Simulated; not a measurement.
Relative stability

The two ends of one reaction step of C2H4ClI, closed shell (PBE0-D4/def2-TZVP).

A:

```xyz
8
angstrom
I -2.8470 1.5314 -0.1526
C 0.3485 -0.9614 -0.1890
H -0.0184 -1.7494 0.4575
H 0.1730 -1.0444 -1.2543
C 1.0082 0.0577 0.3370
Cl 1.6321 1.3602 -0.5903
H 1.2033 0.1588 1.3973
H -1.4997 0.6471 -0.0056
```

B:

```xyz
8
angstrom
I -2.1677 0.2633 -1.0110
C -0.3985 -0.6056 -0.1819
H -0.7457 -1.2829 0.5977
H 0.0619 -1.1757 -0.9856
C 0.5470 0.4072 0.3997
Cl 1.2812 1.4513 -0.8355
H 1.3693 -0.1136 0.8955
H 0.0526 1.0560 1.1212
```

Basis: def2-TZVPP; cores frozen in the correlated methods. Filled d shells of the heavier atoms are correlated. Core potentials replace the inner electrons of the atoms past krypton. The def2 sets are not built for correlating such inner shells, so the correlated values are less sure here. B3LYP uses VWN-RPA correlation.

(1) Which structure is lower at CCSD(T), and by how much? (An estimate is asked for; the value comes from the calculation.)

T1 diagnostic: at most 0.009.

Answers

(1) Computed: B, by 85.8 kJ/mol (electronic energy, against the other). By their contacts, A is a complex of C₂H₃Cl (C=CCl) + HI and B is C₂H₄ClI (ClCCI).

All methods give the same order:

```json
{"method": "SPW92", "E(B) − E(A) (kJ/mol)": "-102.2"}
{"method": "PBE-D4", "E(B) − E(A) (kJ/mol)": "-85.1"}
{"method": "BLYP-D4", "E(B) − E(A) (kJ/mol)": "-68.4"}
{"method": "r2SCAN-D4", "E(B) − E(A) (kJ/mol)": "-86.8"}
{"method": "B97M-V", "E(B) − E(A) (kJ/mol)": "-81.1"}
{"method": "PBE0-D4", "E(B) − E(A) (kJ/mol)": "-95.6"}
{"method": "B3LYP-D4", "E(B) − E(A) (kJ/mol)": "-78.1"}
{"method": "r2SCAN0-D4", "E(B) − E(A) (kJ/mol)": "-95.1"}
{"method": "BHLYP-D4", "E(B) − E(A) (kJ/mol)": "-89.3"}
{"method": "CAM-B3LYP-D4", "E(B) − E(A) (kJ/mol)": "-82.8"}
{"method": "wB97X-V", "E(B) − E(A) (kJ/mol)": "-96.0"}
{"method": "wB97M-V", "E(B) − E(A) (kJ/mol)": "-88.4"}
{"method": "B2PLYP", "E(B) − E(A) (kJ/mol)": "-80.9"}
{"method": "PBE-QIDH", "E(B) − E(A) (kJ/mol)": "-102.6"}
{"method": "RPA on PBE", "E(B) − E(A) (kJ/mol)": "-86.4"}
{"method": "HF", "E(B) − E(A) (kJ/mol)": "-75.2"}
{"method": "MP2", "E(B) − E(A) (kJ/mol)": "-96.8"}
{"method": "CCSD", "E(B) − E(A) (kJ/mol)": "-86.0"}
{"method": "CCSD(T)", "E(B) − E(A) (kJ/mol)": "-85.8"}
```

For scale, one of the runs: CCSD(T)/def2-TZVPP, 210 basis functions, launched by `dft run in.yaml --threads 4 --pin off --events-out ev --progress --plain --max-ram 9574MiB`. Hardware: 4 CPU threads of an Intel Xeon 6975P-C, shared host. Wall time 25 s; peak host memory 3.6 GiB.
